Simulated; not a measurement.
The structure below was handed to an optimiser as a first guess. Si(Me)4 (intended: SMILES C[Si](C)(C)C), torsions set: C1-Si2-C3-H9 = 90 deg, C1-Si2-C4-H12 = 90 deg.

```xyz
17

C     -0.3937    -1.2143    -1.4189
Si     0.0001    -0.0021     0.0023
C     -0.0016     1.7858    -0.6676
C     -1.3248    -0.1619     1.3651
C      1.7203    -0.4092     0.7226
H     -1.3679    -1.0120    -1.8542
H     -0.3983    -2.2435    -1.0722
H      0.3412    -1.1425    -2.2153
H     -0.9890     2.2331    -0.5985
H      0.2985     1.8169    -1.7109
H      0.6835     2.4190    -0.1119
H     -1.0449    -0.9085     2.1022
H     -1.4719     0.7766     1.8919
H     -2.2848    -0.4565     0.9513
H      1.7581    -1.4217     1.1134
H      2.4952    -0.3227    -0.0335
H      1.9797     0.2637     1.5345
```
Charge 0, spin multiplicity 1.

Level of theory: PBE/def2-TZVP, restricted as run.

After 10 energy evaluations the energy has fallen by 2.55 kcal/mol and the intended bonds are there. The end point (Td): minimum. The set torsions now read 60, 60°.

Final geometry:
```xyz
17

C     -0.4119    -1.2311    -1.3725
Si    -0.0001     0.0001     0.0000
C     -0.0338     1.7555    -0.6975
C     -1.2753    -0.1516     1.3854
C      1.7208    -0.3726     0.6846
H     -1.4103    -1.0394    -1.7941
H     -0.4017    -2.2655    -0.9966
H      0.3155    -1.1685    -2.1961
H     -1.0254     2.0036    -1.1056
H      0.7004     1.8766    -1.5086
H      0.2024     2.4981     0.0797
H     -1.2807    -1.1657     1.8133
H     -1.0621     0.5540     2.2027
H     -2.2908     0.0606     1.0180
H      1.7738    -1.3913     1.0979
H      2.4885    -0.2907    -0.0998
H      1.9903     0.3281     1.4894
```

Bonds are judged by distance (1.2 times the sum of covalent radii, 1.32 for bridging hydrogen, 1.5 where pieces are held stiffly; atoms across a flat four-ring of two O, N, S or halogen bridges, and doubly bridged s-block atoms, are not joined).
